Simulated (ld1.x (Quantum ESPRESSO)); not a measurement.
# Logarithmic derivatives: astatine, ultrasoft

ld1.x (Quantum ESPRESSO) 7.5 input, shortened:

```
&input
   title='At', zed=85., rel=1, dft='PBE', iswitch=3,
   config='[Xe] 4f14 5d10 6s2 6p5'
 /
 &inputp
   pseudotype=3, tm=.true., lloc=-1, rcloc=1.55,
   nlcc=.false.
 /
4
6S  1  0   2.00   0.00  1.40  1.90  0.0
6S  1  0   0.00   2.80  1.40  1.90  0.0
6P  2  1   5.00   0.00  1.75  2.20  0.0
6P  2  1   0.00   0.10  1.75  2.20  0.0
 &test
   configts(1)='6s2 6p5'
 /
```

The phase is arctan(r·u′/u) with u = r·R(r), unwrapped; energies in Ry, scanned from -3 to 5 Ry. A pole is an energy at which the radial function vanishes at the test radius. The pseudo phase is shifted by a multiple of π to meet the all-electron one at the reference energy, and phase errors are pseudo minus all-electron; the curves can meet again beyond the range given. Levels narrower than the energy grid can be missing from the lists of poles.

Question: For each channel, where are the poles, and over which energies does the pseudopotential scatter like the atom?

Answer:

| channel | radius (bohr) | reference energy (Ry) | poles, all-electron | poles, pseudo | unbroken range about the reference energy with phases within 0.05 rad | phase error 1 Ry above the reference energy (rad) |
| --- | --- | --- | --- | --- | --- | --- |
| s | 2.40 | -1.42 | -0.08 | -0.08 | the whole range | +0.000 |
| p | 2.40 | -0.49 | 2.03 | 2.04 | the whole range | -0.001 |

Note: ghost states, extra bound levels that the all-electron valence spectrum of the same l lacks: s at -108.5 eV, d at -26.8 eV. A true bound ghost makes a file unfit for plane-wave use.

Phases in the s channel:

```csv
E (Ry),all-electron,pseudo
-3.00,1.130,1.130
-2.52,0.940,0.940
-2.04,0.353,0.353
-1.56,-0.842,-0.842
-1.08,-1.312,-1.312
-0.60,-1.478,-1.478
-0.12,-1.565,-1.565
0.36,-1.622,-1.622
0.84,-1.668,-1.667
1.32,-1.709,-1.709
1.80,-1.753,-1.753
2.28,-1.804,-1.804
2.76,-1.872,-1.872
3.24,-1.974,-1.975
3.72,-2.153,-2.155
4.20,-2.530,-2.540
4.68,-3.283,-3.309
```

Timing: the run behind this took 1.4 s on one thread (processor not recorded).
